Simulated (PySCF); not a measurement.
**Computed structure and properties of [Au(HCN)2]+**

System: [Au(HCN)2]+ (singlet); start: template (D∞h). Method: PySCF 2.14.0, RKS BP86, Au def2-SVP with ECP60, N def2-SVP, C def2-SVP, H def2-SVP; non-relativistic Hamiltonian with scalar-relativistic core potentials where named; density fitting; no spin-orbit coupling.

Input of the relaxation:

```python
mol = gto.M(atom='''
Au     0.00000     0.00000     0.00000
N      0.00000     0.00000     2.04000
C      0.00000     0.00000     3.20000
H      0.00000     0.00000     4.27000
N      0.00000     0.00000    -2.04000
C      0.00000     0.00000    -3.20000
H      0.00000     0.00000    -4.27000''',
    basis={'Au': 'def2-SVP', 'N': 'def2-SVP', 'C': 'def2-SVP', 'H': 'def2-SVP'},
    ecp={'Au': 'def2-SVP'},
    charge=1, spin=0)
mf = dft.RKS(mol, xc='B88,P86')
mf.grids.atom_grid = (50, 194)
mf = mf.density_fit()  # fitting sets: Au def2-universal-JKFIT, N def2-universal-JKFIT, C def2-universal-JKFIT, H def2-universal-JKFIT
mf.conv_tol = 1e-08; mf.max_cycle = 55
mf.kernel(dm0)  # dm0: converged density of the start geometry
# quasi-Newton relaxation in Cartesian coordinates to a largest gradient under 0.00045 Eh/bohr, steps kept in the point group
```

Run from Python with OMP_NUM_THREADS=2; the lines above give its settings. Where DIIS fails, smearing, a level shift and second-order steps follow.
It took 17 s on 2 threads of Arm Neoverse V1 (shared host), from the converged density of the start.

Course of the relaxation:

```
step  energy above end (eV)  largest force component within the symmetry (eV/Å)
   0                 0.0906                                               0.998
   1                 0.0133                                               0.308
   2                 0.0003                                               0.116
   3                 0.0000                                               0.024
   4                 0.0000                                               0.030
   5                 0.0000                                               0.002
```

Relaxed geometry (D∞h):

```xyz
7

Au    0.0000    0.0000    0.0000
N     0.0000    0.0000    1.9711
C     0.0000    0.0000    3.1313
H     0.0000    0.0000    4.2249
N     0.0000    0.0000   -1.9711
C     0.0000    0.0000   -3.1313
H     0.0000    0.0000   -4.2249
```

| contact | Å |
| --- | --- |
| Au1–N2 (HCN) | 1.971 |
| Au1–N5 (HCN) | 1.971 |

On the finer grid (75, 302):

```
HOMO                                                          : -11.98 eV
LUMO                                                          : -7.04 eV
Dipole about the centre of mass                               : 0.00 D
Set of Mulliken populations of Au1 outside the core potential : s 3.02, p 6.12, d 9.49, f 0.02
D3(BJ) dispersion energy (not in the energies)                : -0.253 eV
```

| atom | Mulliken (e) | Löwdin (e) | spin (e) |
| --- | --- | --- | --- |
| Au1 | 0.35 | 0.16 | 0.00 |
| N2 | 0.09 | 0.09 | 0.00 |
| C3 | 0.04 | 0.22 | 0.00 |
| H4 | 0.19 | 0.10 | 0.00 |
| N5 | 0.09 | 0.09 | 0.00 |
| C6 | 0.04 | 0.22 | 0.00 |
| H7 | 0.19 | 0.10 | 0.00 |

On the grid (50, 194), as all that follows. Harmonic modes: a minimum; lowest 79 cm⁻¹ (negative: unstable), highest 3329 cm⁻¹, zero-point energy 0.997 eV.

Taking off one HCN (charge 0, singlet; the rest: singlet) in vacuum, both parts rigid, costs 2.81 eV; the small basis without counterpoise inflates it.

Rigid scan of HCN along the line from its metal:

```csv
distance to N2 (Å),energy (eV)
1.67,1.240
1.77,0.443
1.87,0.089
1.97,0.000
2.07,0.063
2.17,0.208
2.37,0.593
2.67,1.163
3.07,1.725
3.57,2.137
```

One start shape was tried, so this needn't be the lowest isomer.
